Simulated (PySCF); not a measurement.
Chain-length series, n-germane amino/cyano (end groups after the name). Isolated molecules, 0 K electronic values unless said otherwise. One relaxed conformer stands for each flexible species; it need not be the lowest. Strings in code marks are SMILES.

All values below come from TPSSh-D3(BJ)/def2-TZVP // PBE0-D3(BJ)/def2-SVP (PySCF 2.14.0). 

```json
[
 {"n": "2", "species": "`[GeH2]([C]#N)[GeH2][NH2]`", "HOMO (eV)": "-7.01"},
 {"n": "3", "species": "`N#[C][GeH2][GeH2][GeH2][NH2]`", "HOMO (eV)": "-6.91"},
 {"n": "4", "species": "`N#[C][GeH2][GeH2][GeH2][GeH2][NH2]`", "HOMO (eV)": "-6.82"},
 {"n": "5", "species": "`N#[C][GeH2][GeH2][GeH2][GeH2][GeH2][NH2]`", "HOMO (eV)": "-6.75"}
]
```

Task: Fit the HOMO to a + b/n by least squares and give the limit of the infinite chain.

Result: a = -6.60 eV and b = -0.84 eV, with a largest residual of 0.03 eV. The limit a is a rough one, since such series level off at large n.
